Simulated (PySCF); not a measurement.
**Substituent effects on chemical shifts**

Parent skeleton `[CH3:1][CH:2]1[O:3][CH2:4][C:5](=[O:6])[SiH2:7]1`; one hydrogen on atom 1 is replaced by X. Hydrogens on one atom are averaged.

All values are calculated (PySCF): geometry: GFN2-xTB, NMR shieldings at PBE0/pcSseg-1/GIAO. Gas phase, no relativistic terms, one conformer.

Scale: ¹³C (186.93 ppm), ²⁹Si (349.16 ppm), ¹H (31.72 ppm) vs TMS; ¹⁷O (336.08 ppm) vs H2O (reference shieldings calculated alike).

**Question.** Order these by the shift of O6, most shielded first.
A. X = OH
B. X = N=CH2
C. X = C(S)CH3
D. X = SH
E. X = CH=NH

**Answer.** B (822.6 ppm), E (828.9 ppm), A (853.8 ppm), D (858.4 ppm), C (866.4 ppm).

**Question.** Order these by the shift of H(C2), most shielded first.
A. X = C(S)CH3
B. X = OH
C. X = CH=NH
D. X = N=CH2

**Answer.** C (3.90 ppm), B (4.36 ppm), A (4.63 ppm), D (4.94 ppm).

**Question.** Order these by the shift of C5, most shielded first.
A. X = N=CH2
B. X = SH
C. X = CH2CN
D. X = CH=NH

**Answer.** C (254.5 ppm), B (256.1 ppm), A (258.8 ppm), D (268.4 ppm).

Unscaled 17O shifts of doubly bonded oxygen tend to come out too high, by tens of ppm or more. Experimental scales use liquid or dissolved standards, which lie at an offset from isolated H2O (liquid H2O: subtract about 36 ppm).

Run times: 6 timed runs behind this (PBE0/pcSseg-1 NMR shielding; inputs of 16 to 20 atoms) took 29 s to 2.3 min of wall time each (median 89 s), on one thread of Arm Neoverse N1 or Arm Neoverse V2. The hosts were shared with other jobs, which can slow a run.
